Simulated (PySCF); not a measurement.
Telling isomers of C₇H₆O₂ apart by NMR

PySCF calculation with GIAO PBE0/pcSseg-1 shieldings, spin–spin couplings from B3LYP/pcJ-1 (spin–dipole term left out of most H,H and C,H couplings) and geometry from GFN2-xTB; no solvent, averaged over atoms made equivalent by symmetry, fast rotation or ring inversion, non-relativistic Hamiltonian, one computed conformer.

Referencing at the same level of theory: $^{1}$H (σref 31.72) and $^{13}$C (σref 186.93) vs TMS. Multiplet labels drop J under 1 Hz and among equivalent protons, and merge close values. Unscaled 3J(H,H) run several per cent high. Where no couplings were computed, multiplicities follow the n + 1 count of equivalent neighbours, and m marks all less simple cases (inequivalent or close neighbours, rings, F or P nearby). Acid and N–H amide carbonyl carbons lie up to 10 ppm further downfield in solution (hydrogen bonding). Shifts are as computed. Against solution values, carbons near 30 ppm lie about +3 ppm off and those near 130 ppm about +5 ppm. Of 1211 compounds with measured shifts, 218 miss one by over three times the rms of a fit or turn the order of signals round; such compounds aren't used in these exercises. OH and NH positions are gas-phase values without hydrogen bonding to other molecules.

(1) Tabulate the signals of `C#C[C@]1(C)C=C1OC=O`, `C=C1C=CC=C1C(=O)O`, `O=COc1ccccc1` and their relative energies.

(2) What is the quickest way to tell C=C1C=CC=C1C(=O)O from O=COc1ccccc1?

(3) What is the quickest way to tell C#C[C@]1(C)C=C1OC=O from O=COc1ccccc1?

(4) What is the quickest way to tell C#C[C@]1(C)C=C1OC=O from C=C1C=CC=C1C(=O)O?

Results:

(1) 
```json
{"SMILES": "C#C[C@]1(C)C=C1OC=O", "carbon types": "3×C 3×CH 1×CH3", "δC": "162.1, 145.6, 97.8, 93.3, 71.1, 29.2, 23.0", "δH": "8.25 (s, 1H), 6.19 (s, 1H), 1.61 (s, 3H), 1.37 (s, 1H)", "E rel. (kcal/mol)": "107.0"}
{"SMILES": "C=C1C=CC=C1C(=O)O", "carbon types": "3×C 3×CH 1×CH2", "δC": "168.1, 157.7, 154.4, 142.5, 139.5, 137.5, 128.6", "δH": "8.06 (d, 1H), 7.55 (br s, 1H), 6.83 (m, 1H), 6.62 (d, 1H), 6.61 (br s, 1H), 6.03 (br s, 1H)", "E rel. (kcal/mol)": "16.1"}
{"SMILES": "O=COc1ccccc1", "carbon types": "1×C 6×CH", "δC": "165.0, 159.5, 135.1, 132.4, 129.3", "δH": "8.30 (s, 1H), 7.74 (dd, 2H), 7.61 (t, 1H), 7.43 (d, 2H)", "E rel. (kcal/mol)": "0.0"}
```

Energies are electronic energies at PBE0/pcSseg-1 on these geometries, without zero-point or thermal terms, each for the one conformer computed, which needn't be the lowest.

(2) Count the carbon signals: 7 against 5. The first has a terminal =CH2 carbon at 142.5 ppm, the second an aromatic CH at 129.3 ppm. Their most deshielded carbons lie at 168.1 and 165.0 ppm.

(3) Count the carbon signals: 7 against 5. The first has an alkyne carbon (C) at 93.3 ppm, the second an aromatic CH at 129.3 ppm. Their most deshielded carbons lie at 162.1 and 165.0 ppm.

(4) Both give the same number of carbon signals, but DEPT or the intensities differ. The first has a terminal alkyne carbon (CH) at 71.1 ppm, the second a terminal =CH2 carbon at 142.5 ppm. Their most deshielded carbons lie at 162.1 and 168.1 ppm.

Wall time of the runs with 15 atoms in the input: PBE0/pcSseg-1 NMR shielding (3 runs), 22 to 48 s each; B3LYP/pcJ-1 indirect spin-spin coupling, 55 s. They ran on one thread of Arm Neoverse N1 or Intel Xeon at 2.7 GHz (where recorded). This isn't a like-for-like benchmark. Some hosts were shared, so the times are rough.
